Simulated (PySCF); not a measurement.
# Si5AsH11

Si5AsH11 is a small molecule, neutral, singlet. The structure, one conformer, was relaxed in the gas phase by PBE0-D3(BJ)/def2-SVP. No frequency run checks that it is a minimum.

SMILES: [AsH2][SiH]1[SiH2][SiH2][SiH2][SiH2]1

```csv
atom,x (Å),y (Å),z (Å)
Si1,0.186,-0.842,-1.742
Si2,-1.620,-1.251,-0.282
Si3,-1.737,0.643,1.135
Si4,0.042,2.045,0.479
Si5,1.566,0.493,-0.400
As6,2.295,-0.810,1.461
H7,0.866,-2.101,-2.181
H8,-0.302,-0.098,-2.948
H9,-1.354,-2.479,0.531
H10,-2.903,-1.447,-1.029
H11,-3.058,1.334,1.009
H12,-1.556,0.224,2.561
H13,-0.418,2.973,-0.603
H14,0.594,2.849,1.613
H15,2.753,1.095,-1.082
H16,2.459,-2.081,0.631
H17,0.851,-1.164,1.817
```

Shieldings: GIAO PBE0/pcSseg-1. Shifts are against computed references at the same level: H TMS (σ 31.27 ppm), Si TMS (σ 352.0 ppm). Core levels by delta-SCF with SCAN, pcX-2 on the ionised atom and pcseg-1 elsewhere, spin-free X2C (2p3/2 is the spin-free 2p value less a third of a first-order spin-orbit splitting); from the vacuum level, for chosen atoms.

Question: Give the shieldings and core levels atom by atom.

Answer: 
```csv
atoms,bonded to,σ (ppm),δ (ppm),core level (eV)
Si1,2 Si + 2 H,450.4,-98.4,2p3/2 105.96
Si2,2 Si + 2 H,467.0,-115.0,2p3/2 106.06
Si3,2 Si + 2 H,467.4,-115.4,2p3/2 106.03
Si4,2 Si + 2 H,458.3,-106.3,2p3/2 106.02
Si5,1 As + 2 Si + 1 H,438.1,-86.1,2p3/2 105.96
As6,1 Si + 2 H,1917.4,-,-
H7,1 Si,27.57,3.70,-
H8,1 Si,27.55,3.72,-
H9,1 Si,27.57,3.70,-
H10,1 Si,27.64,3.63,-
H11,1 Si,27.65,3.62,-
H12,1 Si,27.64,3.63,-
H13,1 Si,27.69,3.58,-
H14,1 Si,27.57,3.69,-
H15,1 Si,27.23,4.03,-
H16,1 As,29.30,1.97,-
H17,1 As,29.73,1.54,-
```

Values are those of this one static structure; atoms that internal rotation interchanges would show their mean in an NMR spectrum.

Question: By CAM-B3LYP/def2-SVPD (TDDFT singlets, Tamm-Dancoff triplets, ionisation by delta-SCF), where does absorption start, and what does vertical ionisation take?

Answer: The lowest singlet lies at 5.54 eV (f 0.022), the strongest of the first 6 at 6.16 eV (f 0.162), the lowest triplet at 5.00 eV; vertical ionisation takes 8.99 eV.

Shieldings and excitations lack spin-orbit coupling, which matters at and next to atoms heavier than Zn.

The 3 runs behind this took 8.9 min in all, one thread each of Arm Neoverse V1 on a shared host, launched as `OMP_NUM_THREADS=1 python cluster_run.py task.json out`.
